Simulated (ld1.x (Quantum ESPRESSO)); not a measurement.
PBE TM dataset for Zn, scalar-relativistic all-electron reference.

The input file (ld1.x (Quantum ESPRESSO) 7.5):

```
&input
   title='Zn', zed=30., rel=1, dft='PBE', iswitch=3,
   config='[Ar] 3d10 4s1.5 4p0',
   nld=3, rlderiv=2.30, eminld=-3.0, emaxld=5.0, deld=0.02
 /
 &inputp
   pseudotype=2, tm=.true., lloc=0,
   nlcc=.false.,
   file_pseudopw='Zn.UPF', file_wfcaegen='ae.wfc', file_wfcncgen='nc.wfc', file_beta='beta', file_chi='chi'
 /
3
4P  2  1   0.00   0.00  2.10  2.10  0.0
3D  3  2  10.00   0.00  1.55  1.55  0.0
4S  1  0   1.50   0.00  1.65  1.65  0.0
 &test
   configts(1)='3d10 4s1.5 4p0'
 /
```

Command:

```bash
ld1.x < Zn.in > Zn.out
```

The program printed (shortened: banner, matrices, multipoles, cross overlaps and the repeated all-electron block are left out):

```
Program LD1 v.7.5
     --------------------------- All-electron run ----------------------------

     Zn
     scalar relativistic calculation

     atomic number is 30.00
     dft =PBE   lsd =0 sic =0 latt =0  beta=0.20 tr2=1.0E-14
     Exchange-correlation= PBE
                           (   1   4   3   4   0   0   0)
     mesh =1201 r(mesh) =  99.36527 a.u. xmin = -7.00 dx = 0.01250
     1 Ry =  13.60569312 eV, c = 137.03599908

     n l     nl                  e(Ry)          e(Ha)          e(eV)
     1 0     1S 1( 2.00)      -700.4692      -350.2346     -9530.3695
     2 0     2S 1( 2.00)       -85.4697       -42.7349     -1162.8748
     2 1     2P 1( 6.00)       -74.1291       -37.0646     -1008.5784
     3 0     3S 1( 2.00)        -9.8376        -4.9188      -133.8479
     3 1     3P 1( 6.00)        -6.4697        -3.2349       -88.0253
     3 2     3D 1(10.00)        -1.0833        -0.5417       -14.7395
     4 0     4S 1( 1.50)        -0.7232        -0.3616        -9.8401
     4 1     4P 1( 0.00)        -0.3118        -0.1559        -4.2422

     final scf error:  4.9E-15 reached in  28 iterations

     Etot =   -3591.751244 Ry,   -1795.875622 Ha,  -48868.265197 eV

     Ekin =    3648.953685 Ry,    1824.476842 Ha,   49646.544053 eV
     Encl =   -8645.375926 Ry,   -4322.687963 Ha, -117626.331776 eV
     Eh   =    1547.494776 Ry,     773.747388 Ha,   21054.739038 eV
     Exc  =    -142.823779 Ry,     -71.411890 Ha,   -1943.216512 eV

     normalization and overlap integrals

     s(1S/1S) =  1.000000  <r> =   0.0503  <r2> =    0.0034  r(max) =   0.0329
     s(2S/2S) =  1.000000  <r> =   0.2262  <r2> =    0.0604  r(max) =   0.1894
     s(2P/2P) =  1.000000  <r> =   0.1983  <r2> =    0.0482  r(max) =   0.1513
     s(3S/3S) =  1.000000  <r> =   0.6811  <r2> =    0.5363  r(max) =   0.5908
     s(3P/3P) =  1.000000  <r> =   0.7135  <r2> =    0.6018  r(max) =   0.5908
     s(3D/3D) =  1.000000  <r> =   0.9046  <r2> =    1.1050  r(max) =   0.5691
     s(4S/4S) =  1.000000  <r> =   2.5138  <r2> =    7.3450  r(max) =   2.0366
     s(4P/4P) =  1.000000  <r> =   3.5369  <r2> =   14.8208  r(max) =   2.7492

     ------------------------ End of All-electron run ------------------------

     --------------------- Generating NC pseudopotential ---------------------

      Generating local pot.: lloc=0, matching radius rcloc =   1.6500

      Wfc   4P  rcut= 2.114  Using Troullier-Martins method

      Wfc   3D  rcut= 1.566  Using Troullier-Martins method

     ------------------- End of pseudopotential generation -------------------

     Computing logarithmic derivative in   2.29348
     Computing logarithmic derivative in   2.29348
     Computing the partial wave expansion
       no projector for channel:   0
     R is outside the sphere for l=    1 j= 0.00
     R is outside the sphere for l=    2 j= 0.00

     ---------------------- Testing the pseudopotential ----------------------

     Zn
     scalar relativistic calculation

     atomic number is 30.00   valence charge is 12.00
     dft =PBE   lsd =0 sic =0 latt =0  beta=0.20 tr2=1.0E-14
     mesh =1201 r(mesh) =  99.36527 xmin = -7.00 dx = 0.01250

     n l     nl             e AE (Ry)        e PS (Ry)    De AE-PS (Ry)
     3 2     3D   1(10.00)       -1.08333       -1.08334        0.00000
     1 0     4S   1( 1.50)       -0.72323       -0.72323        0.00000
     2 1     4P   1( 0.00)       -0.31180       -0.31180       -0.00000

     eps = 6.4E-15  iter = 18

     Etot =   -3591.751244 Ry,   -1795.875622 Ha,  -48868.265197 eV
     Etotps =  -117.283212 Ry,     -58.641606 Ha,   -1595.719389 eV

     Ekin =     147.838776 Ry,      73.919388 Ha,    2011.449018 eV
     Encl =    -186.934883 Ry,     -93.467441 Ha,   -2543.378645 eV
     Ehrt =     110.462690 Ry,      55.231345 Ha,    1502.921462 eV
     Ecxc =     -17.234974 Ry,      -8.617487 Ha,    -234.493768 eV
     Epseu=    -171.414821 Ry,     -85.707411 Ha,   -2332.217455 eV

     ---------------------- End of pseudopotential test ----------------------
```

Generation and configuration tests took about 2.5 s on one core of a shared server CPU.

Transferability test of the new file with ld1.x, input:

```
&input
   title='Zn', zed=30., rel=1, dft='PBE', iswitch=2,
   config='[Ar] 3d10 4s1.5 4p0'
 /
 &test
   file_pseudo='Zn.UPF', nconf=8,
   configts(1)='3d10 4s1.5 4p0',
   configts(2)='3d10 4s2 4p0',
   configts(3)='3d10 4s1 4p0',
   configts(4)='3d10 4s0 4p0',
   configts(5)='3d9 4s0 4p0',
   configts(6)='3d8 4s0 4p0',
   configts(7)='3d9 4s2 4p0',
   configts(8)='3d10 4s0 4p1'
 /
```

```bash
ld1.x < Zn.test.in > Zn.test.out
```

Pseudopotential blocks of its output, shortened (energy terms left out; the distinct warnings before each block abridged to one line each):

```
     ---------------------- Testing the pseudopotential ----------------------

     n l     nl             e AE (Ry)        e PS (Ry)    De AE-PS (Ry)
     3 2     3D   1(10.00)       -1.08333       -1.08334        0.00000
     1 0     4S   1( 1.50)       -0.72323       -0.72323        0.00000
     2 1     4P   1( 0.00)       -0.31180       -0.31180       -0.00000

     eps = 2.1E-15  iter = 18

     Etot =   -3591.751244 Ry,   -1795.875622 Ha,  -48868.265197 eV
     Etotps =  -117.283212 Ry,     -58.641606 Ha,   -1595.719389 eV

     ---------------------- End of pseudopotential test ----------------------

          ---------------------- Testing the pseudopotential ----------------------

     n l     nl             e AE (Ry)        e PS (Ry)    De AE-PS (Ry)
     3 2     3D   1(10.00)       -0.74529       -0.74670        0.00142
     1 0     4S   1( 2.00)       -0.43941       -0.43968        0.00028
     2 1     4P   1( 0.00)       -0.08200       -0.08203        0.00003

     eps = 9.4E-15  iter = 21

     Etot =   -3592.040867 Ry,   -1796.020433 Ha,  -48872.205716 eV
     Etotps =  -117.572951 Ry,     -58.786475 Ha,   -1599.661488 eV
     dEtot_ae =      -0.289623 Ry
     dEtot_ps =      -0.289739 Ry,   Delta E=       0.000116 Ry

     ---------------------- End of pseudopotential test ----------------------

          ---------------------- Testing the pseudopotential ----------------------

     n l     nl             e AE (Ry)        e PS (Ry)    De AE-PS (Ry)
     3 2     3D   1(10.00)       -1.45234       -1.45053       -0.00181
     1 0     4S   1( 1.00)       -1.02881       -1.02793       -0.00087
     2 1     4P   1( 0.00)       -0.57164       -0.57119       -0.00046

     eps = 7.7E-15  iter = 20

     Etot =   -3591.314101 Ry,   -1795.657050 Ha,  -48862.317563 eV
     Etotps =  -116.846207 Ry,     -58.423104 Ha,   -1589.773640 eV
     dEtot_ae =       0.437143 Ry
     dEtot_ps =       0.437004 Ry,   Delta E=       0.000139 Ry

     ---------------------- End of pseudopotential test ----------------------

          ---------------------- Testing the pseudopotential ----------------------

     n l     nl             e AE (Ry)        e PS (Ry)    De AE-PS (Ry)
     3 2     3D   1(10.00)       -2.26787       -2.26125       -0.00663  !
     1 0     4S   1( 0.00)       -1.69262       -1.68658       -0.00604  !
     2 1     4P   1( 0.00)       -1.15083       -1.14653       -0.00429

     eps = 4.5E-15  iter = 13

     Etot =   -3589.958585 Ry,   -1794.979293 Ha,  -48843.874834 eV
     Etotps =  -115.493594 Ry,     -57.746797 Ha,   -1571.370403 eV
     dEtot_ae =       1.792659 Ry
     dEtot_ps =       1.789617 Ry,   Delta E=       0.003041 Ry

     ---------------------- End of pseudopotential test ----------------------

          ---------------------- Testing the pseudopotential ----------------------

     n l     nl             e AE (Ry)        e PS (Ry)    De AE-PS (Ry)
     3 2     3D   1( 9.00)       -3.72772       -3.77265        0.04493  !
     1 0     4S   1( 0.00)       -2.61361       -2.60791       -0.00571  !
     2 1     4P   1( 0.00)       -1.95828       -1.94551       -0.01277  !

     eps = 7.1E-17  iter =  9

     Etot =   -3586.979404 Ry,   -1793.489702 Ha,  -48803.341013 eV
     Etotps =  -112.496208 Ry,     -56.248104 Ha,   -1530.588888 eV
     dEtot_ae =       4.771840 Ry
     dEtot_ps =       4.787003 Ry,   Delta E=      -0.015164 Ry

     ---------------------- End of pseudopotential test ----------------------

          Warning: n=3, l=2 expected 0 nodes, found 1
     ---------------------- Testing the pseudopotential ----------------------

     n l     nl             e AE (Ry)        e PS (Ry)    De AE-PS (Ry)
     3 2     3D   1( 8.00)       -5.39104       -5.48507        0.09403  !
     1 0     4S   1( 0.00)       -3.64200       -3.65077        0.00877  !
     2 1     4P   1( 0.00)       -2.88474       -2.86274       -0.02199  !

     eps = 3.0E-16  iter =  9

     Etot =   -3582.436132 Ry,   -1791.218066 Ha,  -48741.526649 eV
     Etotps =  -107.881438 Ry,     -53.940719 Ha,   -1467.801734 eV
     dEtot_ae =       9.315111 Ry
     dEtot_ps =       9.401774 Ry,   Delta E=      -0.086663 Ry

     ---------------------- End of pseudopotential test ----------------------

          ---------------------- Testing the pseudopotential ----------------------

     n l     nl             e AE (Ry)        e PS (Ry)    De AE-PS (Ry)
     3 2     3D   1( 9.00)       -1.93404       -1.97423        0.04019  !
     1 0     4S   1( 2.00)       -1.16804       -1.16695       -0.00110
     2 1     4P   1( 0.00)       -0.65977       -0.65561       -0.00416

     eps = 7.8E-16  iter = 20

     Etot =   -3590.725187 Ry,   -1795.362593 Ha,  -48854.304978 eV
     Etotps =  -116.237120 Ry,     -58.118560 Ha,   -1581.486587 eV
     dEtot_ae =       1.026057 Ry
     dEtot_ps =       1.046092 Ry,   Delta E=      -0.020034 Ry

     ---------------------- End of pseudopotential test ----------------------

          ---------------------- Testing the pseudopotential ----------------------

     n l     nl             e AE (Ry)        e PS (Ry)    De AE-PS (Ry)
     3 2     3D   1(10.00)       -1.58374       -1.58318       -0.00056
     1 0     4S   1( 0.00)       -1.11084       -1.10891       -0.00193
     2 1     4P   1( 1.00)       -0.63824       -0.63732       -0.00092

     eps = 4.5E-16  iter =  9

     Etot =   -3590.849298 Ry,   -1795.424649 Ha,  -48855.993599 eV
     Etotps =  -116.382075 Ry,     -58.191037 Ha,   -1583.458795 eV
     dEtot_ae =       0.901946 Ry
     dEtot_ps =       0.901137 Ry,   Delta E=       0.000809 Ry

     ---------------------- End of pseudopotential test ----------------------
```
